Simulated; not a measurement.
fac-W(CS)3(CO)3 (WC₆S₃O₃) was relaxed with PBE-D4 (def2-SVP) in these states: neutral singlet, neutral triplet. The geometries follow in no particular order.

In the def2 sets W takes a core potential; there is no spin–orbit coupling.

A:

```xyz
13

W     0.0473   -0.0618    0.0803
C    -0.2732    0.4073    2.0388
S    -0.5423    0.7536    3.5532
C     0.1102    0.0131   -2.0671
O     0.1712   -0.0757   -3.2180
C    -1.8047   -0.8926    0.0346
S    -3.2091   -1.5755    0.0555
C     2.0161    0.6502    0.2989
O     3.1048    1.0065    0.4538
C     0.8435   -1.8740   -0.4106
S     1.4474   -3.2868   -0.7661
C    -0.7366    1.9337   -0.0538
O    -1.1746    3.0021    0.0005
```

B:

```xyz
13

W    -0.043   -0.054    0.004
C     0.041    1.494    1.325
S     0.132    2.697    2.318
C    -0.100   -1.640   -1.392
O    -0.111   -2.495   -2.169
C     1.992   -0.150    0.025
S     3.554   -0.186    0.038
C    -2.151    0.095   -0.020
O    -3.302    0.204   -0.035
C     0.064    1.282   -1.531
S     0.176    2.323   -2.690
C    -0.116   -1.418    1.616
O    -0.135   -2.151    2.510
```

Question: Judge from the bond lengths which geometry belongs to which state (an estimate).

Answer: A is the neutral triplet (W1–C4 2.150 Å, W1–C12 2.148 Å, C10–S11 1.577 Å); B is the neutral singlet (W1–C4 2.113 Å, W1–C12 2.113 Å, C10–S11 1.562 Å).

The name describes the singlet; other states may take another shape.

Of two timed runs behind this (PBE-D4/def2-SVP relaxation; inputs of 13 atoms), the shorter took 16 s of wall time and the longer 85 s, on 4 threads of Arm Neoverse V2. Launch command: `dft run in.yaml --threads 4 --pin off --events-out ev --progress --plain --max-ram 6963MiB`. The hosts were shared, and the program was a development build.
